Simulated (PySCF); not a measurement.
PySCF was given this input, for isopropylgermane with one C–H bond (C3–H11) stretched to 1.8 times its normal length:
```python
from pyscf import gto, scf, mcscf, mp
import numpy

mol = gto.M(
    atom='''
Ge    0.98325700    0.13231244    0.14013673
C    -0.99887937   -0.00351560    0.24605176
C    -1.44955468   -1.44344727    0.03312752
C    -1.65549681    0.92812176   -0.76523307
H     1.66013749   -0.73476534    1.15624080
H     1.46236064    1.53373793    0.36120520
H     1.48762087   -0.29462535   -1.20298161
H    -1.30341638    0.30832202    1.25082812
H    -0.99448757   -2.10340314    0.77086208
H    -2.53249112   -1.52686514    0.11981202
H    -0.92832085   -2.06580231   -1.75185378
H    -1.34873236    1.95960449   -0.59552064
H    -1.37032177    0.64981332   -1.77912740
H    -2.74132804    0.87643000   -0.69084230
''',
    basis='sto-3g',
    verbose=4,
)

mf = scf.RHF(mol)
mf.kernel()
mc = mcscf.CASSCF(mf, 4, 2)
mc.fix_spin_(ss=0.0)
noons, natorbs = mcscf.addons.make_natural_orbitals(mp.MP2(mf).run())
mc.kernel(natorbs)
occ = numpy.linalg.eigvalsh(mc.fcisolver.make_rdm1(mc.ci, mc.ncas, mc.nelecas))[::-1]
ss = mc.fcisolver.spin_square(mc.ci, mc.ncas, mc.nelecas)[0]
print('natural occupations', occ.round(4), ' <S^2>', round(ss, 4))
```

### Question
What does this run give for the SCF-reference dipole moment, total energy, SCF-reference Mulliken (on the basis functions themselves) charges in atom order, number of basis functions, natural occupations of the active orbitals?

### Answer

The SCF-reference dipole moment is 0.88 D, the total energy comes out as -2169.692417 Ha and the SCF-reference Mulliken (on the basis functions themselves) charges in atom order is Ge1 0.57, C2 -0.17, C3 -0.08, C4 -0.18, H5 -0.13, H6 -0.14, H7 -0.13, H8 0.05, H9 0.05, H10 0.06, H11 -0.06, H12 0.05, H13 0.06, H14 0.05. The number of basis functions comes out as 43 and the natural occupations of the active orbitals comes out as 1.72, 0.28, 0.00, 0.00.
